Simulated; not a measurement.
Results of a calculation; reference values are marked as such.
Nd26+, configuration [Ar] 3d10 4s2 4p4. Code: a radial shooting solver on a logarithmic mesh with Libxc functionals. Model: Dirac Kohn-Sham, PBE, spin-unpolarised, spherical densities, point nucleus; open shells are shared between the two j in proportion to 2j + 1.

Unscreened Slater integrals over Kohn-Sham orbitals (cm^-1). Large and small components are both included.

| integral | value |
|---|---|
| F0(4p3/2,4p3/2) | 344580 |
| F2(4p3/2,4p3/2) | 180550 |
| F0(4p3/2,4p1/2) | 350060 |
| G2(4p3/2,4p1/2) | 181920 |
| F0(4p3/2,4s1/2) | 350730 |
| G1(4p3/2,4s1/2) | 237600 |
| F0(4p3/2,3d5/2) | 438320 |
| F2(4p3/2,3d5/2) | 122530 |
| G1(4p3/2,3d5/2) | 39865 |
| G3(4p3/2,3d5/2) | 40004 |
| F0(4p1/2,4p1/2) | 355960 |
| F0(4p1/2,4s1/2) | 356620 |
| G1(4p1/2,4s1/2) | 241380 |
| F0(4p1/2,3d5/2) | 450280 |
| G3(4p1/2,3d5/2) | 41994 |
| F0(4s1/2,4s1/2) | 357460 |
| F0(4s1/2,3d5/2) | 449790 |
| G2(4s1/2,3d5/2) | 41434 |
| F0(3d5/2,3d5/2) | 833690 |
| F2(3d5/2,3d5/2) | 423410 |
| F4(3d5/2,3d5/2) | 272040 |

The calculation behind this took 0.09 s of wall time on one thread (processor not recorded).
